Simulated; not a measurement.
Reaction (substitution at a C–N bond): `BCCN` + HBr → `BCCBr` + NH₃

Computed with an electronic-structure code on PBE0-D4/def2-TZVP structures; ΔE is electronic, products minus reactants. CBS: MP2 limit from def2 TZ/QZ plus the TZ coupled-cluster correction, frozen cores. This one scheme is used for every species. DFT in def2-TZVPP. For Br outer-core shells are correlated without core-valence functions, which leaves a few kJ/mol of doubt a bond. Scalar relativity is left out up to krypton. Each species was taken in one conformer, which may not be the lowest.

```csv
level,ΔE (kcal/mol)
PBE0,-5.9
MP2/def2-TZVPP,-8.3
SCS-MP2/def2-TZVPP,-7.7
CCSD/def2-TZVPP,-6.5
CCSD(T)/def2-TZVPP,-6.9
HF/CBS(def2),-5.4
MP2/CBS(def2),-9.0
CCSD/CBS(def2),-7.2
```

**Question.** What does CCSD(T)/CBS give? (An estimate is asked.)

**Answer.** The program gave: -7.6 kcal/mol. The listed levels differ from it by 1.7, -0.7, -0.1, 1.1, 0.7, 2.2, -1.4, 0.4 kcal/mol.

Largest T1 diagnostic among the species: 0.009.

In def2-TZVPP, CCSD(T) changes the Hartree–Fock value by −1.4 kcal/mol (the triples alone add −0.4 kcal/mol) and MP2 changes it by −2.7 kcal/mol. The D4 term adds −0.8 kcal/mol with B3LYP and −0.4 kcal/mol with PBE0; it sums over pairs of atoms, weighted by their polarisabilities, and B3LYP, whose exchange is more repulsive, gets the larger term.

B3LYP here is the variant with VWN-RPA as its local correlation; programs differ in this.

CCSD(T)/CBS has its own doubt, a few kJ/mol and more with outer-core shells, so smaller differences from it don't rank the levels.

Wall times of runs on species here (2 to 12 atoms): PBE0-D4/def2-TZVPP single point (4 runs), 0.46 to 3 s each on 2 to 4 threads; PBE0-D4/def2-TZVP vibrational analysis (3 runs), 3.5 s to 2.6 min each on 2 threads; PBE0-D4/def2-TZVP relaxation (4 runs), 2.4 to 41 s each on 2 to 4 threads; CCSD(T)/def2-TZVPP single point (4 runs), 0.89 s to 7.2 min each on 2 to 4 threads. They ran on various AMD EPYC and Arm Neoverse processors. The hosts were shared, so the times are rough. The program was a development build.
